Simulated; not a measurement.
Input (PBE/def2-TZVP):

Input:
```yaml
crystal:
  periodic: [false, false, false]
  atoms:
    - {symbol: Se, position_ang: [-0.00000000, -0.00000000, -0.68077172]}
    - {symbol: Cl, position_ang: [0.00000000, 0.00000000, 1.36154344]}
basis:
  gaussian:
    orbitals: def2-TZVP
hamiltonian:
  xc: {name: PBE}
total_charge: 1
relax: {f_tol: 0.003, max_steps: 100}
```

End of the output:

```
reference -77846.91341584 eV, -2860.8213014990 hartree; 25, 25 occupied and 60, 60 virtual orbitals, 643 factors
relax step   1: F+E_penalty+E_count = -77846.91339035 eV  Δ(F+E_penalty+E_count) = +0.000e0 eV  max|allowed force component| = 1.539e-1 eV/Å  Δτ_max = 0.0000 Å  (71 SCF iters, accepted)
these checks for a lower state are left out or cut short: starts, cluster_reference, orbital_swaps, neighbouring_geometries, increment
integrals: 0.02 GiB planned
643 factors; their error is unknown
mean field: 0.17 GiB planned
mean field evaluation 32: about -77846.9436 eV, gradient 4.7e-4 eV
mean field -77846.91383268 eV, -2860.8213168175 hartree, gradient 2.7e-5 eV, S^2 0.000000; 0 other end points of the search recorded, 0 dependent functions left out
the calculation of the forces begins
reference -77846.91385820 eV, -2860.8213177554 hartree; 25, 25 occupied and 60, 60 virtual orbitals, 643 factors
relax step   2: F+E_penalty+E_count = -77846.91383268 eV  Δ(F+E_penalty+E_count) = -4.423e-4 eV  max|allowed force component| = 4.997e-2 eV/Å  Δτ_max = 0.0043 Å  (31 SCF iters, accepted)
these checks for a lower state are left out or cut short: starts, cluster_reference, orbital_swaps, neighbouring_geometries, increment
integrals: 0.02 GiB planned
643 factors; their error is unknown
mean field: 0.17 GiB planned
mean field -77846.91388638 eV, -2860.8213187910 hartree, gradient 2.7e-5 eV, S^2 0.000000; 0 other end points of the search recorded, 0 dependent functions left out
the calculation of the forces begins
reference -77846.91391189 eV, -2860.8213197287 hartree; 25, 25 occupied and 60, 60 virtual orbitals, 643 factors
relax step   3: F+E_penalty+E_count = -77846.91388638 eV  Δ(F+E_penalty+E_count) = -5.370e-5 eV  max|allowed force component| = 1.462e-3 eV/Å  Δτ_max = 0.0010 Å  (31 SCF iters, accepted)
integrals: 0.02 GiB planned
643 factors; their error is unknown
mean field: 0.17 GiB planned
mean field evaluation 64: about -77846.8652 eV, gradient 5.6e0 eV
mean field -77846.91388638 eV, -2860.8213187910 hartree, gradient 2.7e-5 eV, S^2 0.000000; 2 other end points of the search recorded, 0 dependent functions left out
the calculation of the forces begins
reference -77846.91391189 eV, -2860.8213197287 hartree; 25, 25 occupied and 60, 60 virtual orbitals, 643 factors
Total energy: -77846.91391189 eV, -2860.8213197287 hartree
Atom 0 at    -0.000000     0.000000    -0.684043 Å, force     0.000000    -0.000000     0.001462 eV/Å
Atom 1 at     0.000000    -0.000000     1.364814 Å, force    -0.000000     0.000000    -0.001462 eV/Å
Dipole moment:    -0.000000    -0.000000     0.005979 e Å
```

This is an excited singlet: at this geometry the triplet lies 1.04 eV lower at CCSD(T)/CBS(def2-TZVPPD,def2-QZVPPD).
